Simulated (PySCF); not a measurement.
ruthenium atom (Ru), quintet (core potentials on Ru).

The PySCF input:
```python
from pyscf import gto, scf, dft

mol = gto.Mole()
mol.atom = '''
    Ru    0.00000000    0.00000000    0.00000000
'''
mol.basis = 'def2-svp'
mol.ecp = {'Ru': 'def2-svp'}
mol.spin = 4
mol.verbose = 4
mol.build()

mf = dft.UKS(mol)
mf.xc = 'pbe0'
mf.kernel()
mf.analyze()
```

**Question.** Give the <S^2> at the level PBE0/def2-SVP in PySCF.

**Answer.** 6.001

**Question.** Estimate the HOMO energy that PBE0/def2-SVP returns for this input.

**Answer.** -5.31 eV

**Question.** Predict the dipole moment from PBE0/def2-SVP.

**Answer.** 0.00 D

**Question.** What total energy does PBE0/def2-SVP give?

**Answer.** -94.770397 Ha

**Question.** Predict the number of basis functions from PBE0/def2-SVP.

**Answer.** 31

These values belong to the state on which the SCF converged, which isn't shown to be the lowest.
